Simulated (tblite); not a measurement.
Species: C₂H₉BSi.
Numbering: `[CH3:1][B:2]([CH3:3])[SiH3:4]` (hydrogens: H5, H6, H7 on C1; H8, H9, H10 on C3; H11, H12, H13 on Si4)

Cartesian coordinates in Å at the GFN2-xTB level; atoms count from 1:
```
atom  x, y, z in Å
C1    -0.4347    1.6115   -0.1067
B2    -0.1505    0.0628   -0.0519
C3    -1.3674   -0.9357    0.0432
Si4    1.6940   -0.6259    0.0005
H5    -0.3342    2.0042    0.9082
H6    -1.4346    1.8796   -0.4451
H7     0.2857    2.1662   -0.7065
H8    -1.4374   -1.3034    1.0692
H9    -2.3350   -0.5009   -0.2037
H10   -1.2322   -1.8246   -0.5723
H11    2.7428    0.4001   -0.1223
H12    1.9856   -1.5875   -1.0764
H13    2.0134   -1.3459    1.2460
```

Calculated harmonic vibrations of the isolated species, GFN2-xTB (tblite), most abundant isotopes, no scaling. Against measured fundamentals such values can be off by several per cent, at times by over 20. Modes of hydrogen on silicon can be 10 to 20 % off. The optimisation stopped once no atom felt more than 0.01 eV/Å.

Lowest wavenumbers of the output (negative numbers stand for imaginary wavenumbers):
```
mode    cm-1
  1     -51.7
  2     -23.6
  3      60.7
  4     191.4
  5     244.6
  6     285.1
  7     481.0
  8     498.7
  9     540.5
 10     663.9
 11     813.2
 12     815.2
 13     826.6
 14     835.2
 15     864.5
```

Problem. Is this structure a minimum?

Solution. Not by this Hessian. 2 modes are imaginary beyond 20i (52i and 24i cm⁻¹), so at this level the point lies at or near a saddle of order 2. The curvature is small, so loose convergence or finite differences may be the whole cause.

Problem. Which atoms move in the imaginary modes?

Solution. 52i: H8 (methyl hydrogen) 24 %, H10 (methyl hydrogen) 20 %, H9 (methyl hydrogen) 18 %, H5 (methyl hydrogen) 14 %; 24i: H13 (Si–H hydrogen) 31 %, H12 (Si–H hydrogen) 31 %, H11 (Si–H hydrogen) 27 %. These are shares of the mass-weighted motion.

Problem. What is the remedy?

Solution. Step along such a mode in both directions, optimise again with tighter thresholds and repeat the frequencies. The zero-point energy of this point (62.2 kcal/mol) counts the 31 real modes alone, and thermal corrections from it aren't those of a minimum.

Timing: the GFN2-xTB harmonic vibrations run behind this (13 atoms in its input) took 0.22 s on one thread of Arm Neoverse V1, with a peak memory of 0.18 GiB. The host was shared with other jobs.
